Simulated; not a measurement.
All-electron atom: the terbium ion Tb5+ in [Xe] 4f(5/2: 5, 7/2: 0) 5d(3/2: 1, 5/2: 0) (not the ground configuration). Method: Dirac Kohn-Sham, relativistic LDA (MacDonald-Vosko exchange, VWN5 correlation), spin-unpolarised, spherical densities, finite nucleus; Fermi nuclear charge, rms radius 5.06 fm; computed with a radial shooting solver on a logarithmic mesh with Libxc functionals.

Unscreened Slater integrals over Kohn-Sham orbitals (cm^-1). Large and small components are both included. Empty in this configuration: 4f7/2.

integral,value
"F0(5d3/2,5d3/2)",115050
"F2(5d3/2,5d3/2)",61648
"F0(5d3/2,4f5/2)",144280
"F2(5d3/2,4f5/2)",39811
"G1(5d3/2,4f5/2)",15406
"G3(5d3/2,4f5/2)",14035
"F0(5d3/2,5p3/2)",125870
"F2(5d3/2,5p3/2)",65310
"G1(5d3/2,5p3/2)",80300
"G3(5d3/2,5p3/2)",50372
"F0(5d3/2,5p1/2)",128080
"G1(5d3/2,5p1/2)",76935
"F0(5d3/2,4f7/2)",144120
"F2(5d3/2,4f7/2)",40110
"G3(5d3/2,4f7/2)",14246
"G5(5d3/2,4f7/2)",11279
"F0(4f5/2,4f5/2)",281650
"F2(4f5/2,4f5/2)",137710
"F4(4f5/2,4f5/2)",87202
"F0(4f5/2,5p3/2)",171670
"F2(4f5/2,5p3/2)",57317
"G2(4f5/2,5p3/2)",24551
"G4(4f5/2,5p3/2)",20254
"F0(4f5/2,5p1/2)",179080
"G2(4f5/2,5p1/2)",28708
"F0(4f5/2,4f7/2)",280440
"F2(4f5/2,4f7/2)",137130
"F4(4f5/2,4f7/2)",86835
"G2(4f5/2,4f7/2)",136770
"G4(4f5/2,4f7/2)",86620
"G6(4f5/2,4f7/2)",62551
"F0(5p3/2,5p3/2)",141600
"F2(5p3/2,5p3/2)",76870
"F0(5p3/2,5p1/2)",145090
"G2(5p3/2,5p1/2)",77905
"F0(5p3/2,4f7/2)",171410
"F2(5p3/2,4f7/2)",57670
"G2(5p3/2,4f7/2)",24992
"G4(5p3/2,4f7/2)",20563
"F0(5p1/2,5p1/2)",148990
"F0(5p1/2,4f7/2)",178790
"G4(5p1/2,4f7/2)",23597
"F0(4f7/2,4f7/2)",279240
"F2(4f7/2,4f7/2)",136560
"F4(4f7/2,4f7/2)",86480
"F6(4f7/2,4f7/2)",62448

Time and hardware: the run behind this took 0.14 s of wall time on one thread (processor not recorded).
